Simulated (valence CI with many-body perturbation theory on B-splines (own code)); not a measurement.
## No⁶³⁺: magnetic and hyperfine properties of the levels

Calculated by valence CI with perturbative core correlation (CI+MBPT): three valence electrons over a frozen Dirac-Fock core [Kr], radial functions for each j: 9 s, 9 p, 10 d, 8 f, 5 g, 3 h, 1 i, with the one-electron correlation potential Σ1, the two-electron term Σ2, the three-electron term Σ3, Breit, model QED; selected CI, second order for the rest (own B-spline code, finite nucleus).

No measured spectrum was set against this ion. As an estimate, large intervals hold to a few tenths of a per cent, small ones and those within an open d or f shell to about a per cent. The list stops below the first excitations out of the core. Only levels of the ground parity were solved; by the run's estimate the other parity begins above the list, which can be wrong where configurations are misplaced.

A/g_I is the dipole constant over the nuclear g factor μ/I (μ in nuclear magnetons, uniformly magnetised nucleus), B/Q the quadrupole constant per barn. Both hold the static response of the core; the bare values leave it out. Large factors of s and p1/2 electrons are usually good to 5 to 10 %; those of open d and f shells near neutrality can be off by tens of per cent, and small factors of p3/2, d and f electrons come from cancelling terms and can be off by a factor of two or in sign, in half-filled shells by more. B is blank for J = 1/2, where it vanishes, and for nearly pure S terms. Energies count from the lowest level.

Levels are named by their leading jj configuration (3d3/2^4 stands for four electrons in 3d with j = 3/2), which in mixed levels can hold well under half, so a name can repeat and another be missing. Letters in brackets count levels of one name in rising energy.

| Level | E (cm⁻¹) | g | A/g_I (MHz) | A/g_I bare | B/Q (MHz/b) | B/Q bare |
| --- | --- | --- | --- | --- | --- | --- |
| (4d3/2^3) J=3/2 | 0 | 0.759 | 107000 | 105000 | -81300 | -79000 |
| (4d3/2^2 4d5/2) J=5/2 [a] | 763120 | 1.060 | 58100 | 58500 | -44600 | -43600 |
| (4d3/2^2 4d5/2) J=3/2 | 789510 | 1.149 | 45700 | 46800 | -9340 | -8990 |
| (4d3/2^2 4d5/2) J=9/2 | 814220 | 1.020 | 67100 | 67200 | 82300 | 79000 |
| (4d3/2^2 4d5/2) J=7/2 | 817350 | 1.027 | 65000 | 65200 | 35000 | 33600 |
| (4d3/2^2 4d5/2) J=1/2 | 817770 | 1.766 | -56400 | -50500 |  |  |
| (4d3/2^2 4d5/2) J=5/2 [b] | 938420 | 1.195 | 38500 | 40000 | 134000 | 129000 |
| (4d3/2 4d5/2^2) J=7/2 [a] | 1568800 | 1.140 | 44000 | 44900 | -18400 | -18000 |
| (4d3/2 4d5/2^2) J=9/2 | 1596300 | 1.126 | 48500 | 49400 | 15800 | 14700 |
| (4d3/2 4d5/2^2) J=3/2 | 1616900 | 1.090 | 56300 | 57000 | -71400 | -68900 |
| (4d3/2 4d5/2^2) J=1/2 | 1632500 | 1.552 | -30400 | -26400 |  |  |
| (4d3/2 4d5/2^2) J=5/2 [a] | 1632800 | 1.338 | 9110 | 11600 | 77100 | 74400 |
| (4d3/2 4d5/2^2) J=11/2 | 1642600 | 1.081 | 55700 | 56200 | 152000 | 147000 |
| (4d3/2 4d5/2^2) J=7/2 [b] | 1683500 | 1.072 | 58400 | 58900 | 32300 | 31600 |
| (4d3/2 4d5/2^2) J=5/2 [b] | 1686500 | 1.066 | 60700 | 61200 | -27200 | -26300 |

Timing: the calculation behind this took 59 s on one thread of Arm Neoverse V1. The host was shared, so the time is rough.
